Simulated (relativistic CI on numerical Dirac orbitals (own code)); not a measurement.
# Forbidden lines of Rn²⁸⁺

Computed by Dirac-Coulomb-Breit CI, orbitals from a KLI potential per configuration, model QED, unscaled Slater integrals (own radial code, finite nucleus).

Configuration list (outside the closed core [Ar] 3d10): 4s2 4p6 4d10 4f12, 4s2 4p6 4d10 4f11 5s, 4s2 4p6 4d10 4f10 5s2, 4s2 4p6 4d9 4f13, 4s2 4p6 4d10 4f11 5p, 4s2 4p6 4d10 4f10 5s 5p, 4s2 4p6 4d8 4f14, 4s2 4p5 4d10 4f13, 4s2 4p6 4d9 4f12 5s, 4s2 4p6 4d10 4f11 5f, 4s2 4p6 4d10 4f11 6s, 4s 4p6 4d10 4f13, 4s2 4p6 4d10 4f11 6p, 4s2 4p4 4d10 4f14, 4s2 4p5 4d9 4f14, 4p6 4d10 4f14. Levels of other configurations are missing.

```
λ vac (Å)                            Lower                            Upper  Type   A (s⁻¹)  E lower (eV)  E upper (eV)
   827.78       4s2 4p6 4d10 4f12 3H_6 [1]       4s2 4p6 4d10 4f12 1I_6 [9]    M1  1.64e+03         0.000        14.978
   867.10      4s2 4p6 4d10 4f12 3P_1 [11]      4s2 4p6 4d10 4f12 1S_0 [13]    M1  1.97e+04        16.201        30.500
   932.93  4s2 4p6 4d10 4f11 5s 5I°_8 [14]  4s2 4p6 4d10 4f11 5s 3K°_8 [33]    M1  3.82e+03       110.540       123.830
   1009.0  4s2 4p6 4d10 4f11 5s 5G°_5 [38]  4s2 4p6 4d10 4f11 5s 3F°_4 [78]    M1  8.20e+03       124.744       137.032
   1020.6  4s2 4p6 4d10 4f11 5s 3K°_8 [33]  4s2 4p6 4d10 4f11 5s 1L°_8 [73]    M1  3.15e+03       123.830       135.978
   1135.2       4s2 4p6 4d10 4f12 3F_3 [6]      4s2 4p6 4d10 4f12 1D_2 [12]    M1  5.46e+03         8.868        19.790
   1201.5       4s2 4p6 4d10 4f12 1D_2 [3]      4s2 4p6 4d10 4f12 3P_1 [11]    M1  2.01e+03         5.882        16.201
   1526.1       4s2 4p6 4d10 4f12 3H_5 [4]      4s2 4p6 4d10 4f12 3H_4 [10]    M1  5.69e+03         6.892        15.016
   1533.3       4s2 4p6 4d10 4f12 3H_5 [4]       4s2 4p6 4d10 4f12 1I_6 [9]    M1  1.93e+02         6.892        14.978
   1662.9       4s2 4p6 4d10 4f12 3F_4 [2]       4s2 4p6 4d10 4f12 3F_3 [6]    M1  3.37e+03         1.412         8.868
   1702.0  4s2 4p6 4d10 4f11 5s 5I°_8 [14]  4s2 4p6 4d10 4f11 5s 5I°_7 [20]    M1  5.19e+03       110.540       117.825
   1710.7       4s2 4p6 4d10 4f12 1D_2 [3]       4s2 4p6 4d10 4f12 3P_2 [8]    M1  2.45e+03         5.882        13.130
   1744.7  4s2 4p6 4d10 4f11 5s 3L°_9 [53]  4s2 4p6 4d10 4f11 5s 1L°_8 [73]    M1  1.82e+03       128.872       135.978
   1773.0       4s2 4p6 4d10 4f12 3F_4 [2]       4s2 4p6 4d10 4f12 3F_4 [5]    M1  1.87e+03         1.412         8.405
   1799.1       4s2 4p6 4d10 4f12 3H_6 [1]       4s2 4p6 4d10 4f12 3H_5 [4]    M1  4.40e+03         0.000         6.892
   1861.5       4s2 4p6 4d10 4f12 3P_2 [8]      4s2 4p6 4d10 4f12 1D_2 [12]    M1  2.30e+03        13.130        19.790
   1875.6       4s2 4p6 4d10 4f12 3F_4 [5]      4s2 4p6 4d10 4f12 3H_4 [10]    M1  1.24e+03         8.405        15.016
   2056.7  4s2 4p6 4d10 4f11 5s 3I°_7 [15]  4s2 4p6 4d10 4f11 5s 5I°_6 [22]    M1  4.44e+03       112.443       118.471
   2064.6  4s2 4p6 4d10 4f11 5s 5I°_7 [20]  4s2 4p6 4d10 4f11 5s 3K°_8 [33]    M1  2.40e+02       117.825       123.830
   2909.2       4s2 4p6 4d10 4f12 3F_3 [6]       4s2 4p6 4d10 4f12 3P_2 [8]    M1  6.25e+02         8.868        13.130
```

Terms are leading LS components. Brackets give the number of a level in order of energy, since labels repeat. The list gives strong lines, with weight on those to low levels, among the lowest 200 of 2771 levels, so that lines to higher ones, which can be the strongest, are missing. Levels whose partners in the same complex of configurations lie outside the list can be far off, and so can their lines. Rates are taken at the computed energies, electric ones in the length gauge.

At this charge energies of transitions that change n are usually good to better than 1 %, and those within a shell (Δn = 0) to a few per cent. Terms inside the open d or f shell come out 10 to 20 % too wide with unscaled integrals.

Q: From the table, what is the radiative lifetime of 4s2 4p6 4d10 4f12 1I_6?

A: The listed rates from this level add up to about 1.83e+03 s⁻¹, 100 % of its decay; with all channels τ = 5.45e-04 s.

LS names give the leading component of a level, which can be under half, so a name can repeat, a term be missing and a line seem to break the LS rules.

Time and hardware: the run behind this took 3 s (wall time) on one thread (processor not recorded).
